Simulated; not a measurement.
Reactions of `[SiH3]BS[SiH3]`.

Isolated molecules relaxed with PBE0-D4/def2-TZVP; ΔE leaves out vibrations. CCSD(T)/CBS is the MP2 limit (def2-TZVPP, def2-QZVPP) plus CCSD(T) − MP2 in def2-TZVPP, frozen cores. This one scheme is used for every species, atoms too. No spin–orbit coupling; open shells (•) take unrestricted orbitals. Spin–orbit coupling would lower the free atoms: a little for B, S, Si. Bonds to Se are less sure, by a few kJ/mol each and by 10 to 20 or more in all where they break to atoms, as the def2 sets lack core-valence functions. Scalar relativity is left out up to krypton. One conformer a species, not always the lowest.

(1) Order these by ΔE at CCSD(T)/CBS, lowest first. (Best estimate.)
A. `[SiH3]BS[SiH3]` → B• + 7 H• + S• + 2 Si•
B. `[SiH3]BS[SiH3]` + `C#CC(=C)O` → `C=C(O)B[SiH3]` + `C#CS[SiH3]`
C. `[SiH3]BS[SiH3]` + `CC` → `CCBS[SiH3]` + SiH₄
D. `[SiH3]BS[SiH3]` + H₂O → `OBS[SiH3]` + SiH₄
E. `[SiH3]BS[SiH3]` + `CC([SeH])=C=N` → `N=C=C([SiH3])[SeH]` + `CSB[SiH3]`
F. `[SiH3]BS[SiH3]` + `NBO` → `OBN[SiH3]` + `BS[SiH3]`
G. `[SiH3]BS[SiH3]` + `OC1=CC1` → `[SiH3]OC1=CC1` + `BS[SiH3]`
H. `[SiH3]BS[SiH3]` + `[CH3][Al]([F])[SH]` → `[CH3][Al]([F])[S][SiH3]` + `BS[SiH3]`

Largest T1 diagnostic: 0.015, for `[SiH3]BS[SiH3]`.

Results:

(1) D (-30.6 kcal/mol), G (-22.4 kcal/mol), H (-17.2 kcal/mol), F (-13.6 kcal/mol), C (-2.8 kcal/mol), E (+7.9 kcal/mol), B (+23.4 kcal/mol), A (+806.0 kcal/mol).

Wall-clock times of runs on species here (3 to 14 atoms): PBE0-D4/def2-TZVPP single point (19 runs), 0.2 to 7 s each; PBE0-D4/def2-TZVP vibrational analysis (15 runs), 0.8 s to 3.4 min each. They ran on 2 to 4 threads of various Arm Neoverse and Intel Xeon processors (where recorded). Some hosts were shared, so the times are rough. The program was a development build.
